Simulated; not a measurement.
Bh+, 106 electrons, occupied as [Rn] 5f14 6d4 7s2.

All-electron calculation, scalar-relativistic Kohn-Sham, r2SCAN, spin-polarised, spherical densities, finite nucleus; open shells are filled with parallel spins first (spin-orbit coupling, left out, can overturn this in heavy ions); meta-GGA in the generalised Kohn-Sham scheme; Fermi nuclear charge, rms radius 5.97 fm (estimated from 0.836 A^(1/3) + 0.57 fm); hard spherical wall at 1.5 bohr. Program: a radial shooting solver on a logarithmic mesh with Libxc functionals.

Energy parts (eV):
| part | energy |
|---|---|
| total | -1126681.59 |
| kinetic | 1448349.15 |
| electron-nucleus | -2981611.41 |
| Hartree | 423935.11 |
| exchange-correlation | -17354.44 |

Orbitals (lengths in bohr, moments of r in powers of bohr; <r^-3> diverges for s and p1/2; r(90%) holds 90 % of the orbital's charge):
| orbital | occ. | eigenvalue (eV) | r(90%) | <r> | <r^2> | <r^-3> |
|---|---|---|---|---|---|---|
| 1s down | 1 | -169841.5 | 0.0202 | 0.01069 | 0.0001649 | - |
| 1s up | 1 | -169841.5 | 0.0202 | 0.01069 | 0.0001649 | - |
| 2s up | 1 | -33705.98 | 0.0707 | 0.04482 | 0.002412 | - |
| 2s down | 1 | -33704.76 | 0.0707 | 0.04482 | 0.002412 | - |
| 2p up | 3 | -26077.10 | 0.0725 | 0.04412 | 0.002398 | 93280 |
| 2p down | 3 | -26075.99 | 0.0725 | 0.04412 | 0.002398 | 93280 |
| 3s up | 1 | -8799.634 | 0.172 | 0.1165 | 0.01559 | - |
| 3s down | 1 | -8799.355 | 0.172 | 0.1165 | 0.01559 | - |
| 3p up | 3 | -6744.870 | 0.187 | 0.1247 | 0.01809 | 24080 |
| 3p down | 3 | -6744.534 | 0.187 | 0.1247 | 0.01809 | 24080 |
| 3d up | 5 | -5367.689 | 0.177 | 0.1147 | 0.01536 | 2252 |
| 3d down | 5 | -5366.887 | 0.177 | 0.1147 | 0.01536 | 2252 |
| 4s up | 1 | -2332.780 | 0.356 | 0.2493 | 0.07013 | - |
| 4s down | 1 | -2331.978 | 0.356 | 0.2493 | 0.07015 | - |
| 4p up | 3 | -1666.708 | 0.398 | 0.2762 | 0.08661 | 6819 |
| 4p down | 3 | -1666.165 | 0.398 | 0.2762 | 0.08660 | 6813 |
| 4d up | 5 | -1140.697 | 0.421 | 0.2858 | 0.09385 | 596.2 |
| 4d down | 5 | -1139.899 | 0.421 | 0.2857 | 0.09380 | 595.9 |
| 4f up | 7 | -632.8927 | 0.419 | 0.2741 | 0.08696 | 138.3 |
| 4f down | 7 | -631.9784 | 0.418 | 0.2740 | 0.08689 | 138.4 |
| 5s up | 1 | -468.6384 | 0.712 | 0.5050 | 0.2852 | - |
| 5s down | 1 | -466.0343 | 0.713 | 0.5057 | 0.2861 | - |
| 5p up | 3 | -257.9957 | 0.832 | 0.5837 | 0.3823 | 1751 |
| 5p down | 3 | -256.1213 | 0.833 | 0.5849 | 0.3837 | 1738 |
| 5d up | 5 | -77.4435 | 0.968 | 0.6683 | 0.5022 | 128.9 |
| 5d down | 5 | -75.9988 | 0.965 | 0.6682 | 0.5015 | 128.1 |
| 6s up | 1 | 29.4856 | 1.21 | 0.9145 | 0.9088 | - |
| 6s down | 1 | 33.0888 | 1.21 | 0.9093 | 0.9002 | - |
| 5f up | 7 | 92.1502 | 1.11 | 0.7729 | 0.6652 | 21.62 |
| 5f down | 7 | 94.0991 | 1.10 | 0.7696 | 0.6595 | 21.77 |
| 6p up | 3 | 114.0549 | 1.25 | 0.9462 | 0.9816 | 782.7 |
| 6p down | 3 | 119.4938 | 1.25 | 0.9428 | 0.9761 | 801.1 |
| 6d up | 4 | 214.0575 | 1.27 | 0.9356 | 0.9839 | 94.29 |
| 6d down | 0 | 220.1088 | 1.27 | 0.9352 | 0.9831 | 94.65 |
| 6f up | 0 | 335.9441 | 1.28 | 0.8801 | 0.9078 | 29.46 |
| 6f down | 0 | 341.4458 | 1.29 | 0.8835 | 0.9132 | 29.20 |
| 7s up | 1 | 403.0360 | 1.32 | 0.9122 | 0.9598 | - |
| 7s down | 1 | 405.2370 | 1.32 | 0.9159 | 0.9664 | - |
| 7p up | 0 | 523.7105 | 1.32 | 0.8985 | 0.9400 | 1339 |
| 7p down | 0 | 525.6733 | 1.32 | 0.8995 | 0.9422 | 1344 |
| 7d up | 0 | 642.9060 | 1.33 | 0.8780 | 0.9104 | 146.6 |
| 7d down | 0 | 645.2246 | 1.33 | 0.8771 | 0.9094 | 147.9 |

The highest occupied level is 7s down at 405.24 eV. The configuration is held as typed, so some empty levels lie below it. The spin density at the nucleus is -134.5 e/bohr^3 (1s -4.2, 2s -82.2, 3s 39.9, 4s 110.5, 5s 48.9, 6s -383.2, 7s 135.9). The electron density at the nucleus is 2.569e+07 e/bohr^3 (large components only). Spin moment in Bohr magnetons: 4.

The calculation behind this took 0.24 s of wall time on one thread (processor not recorded).
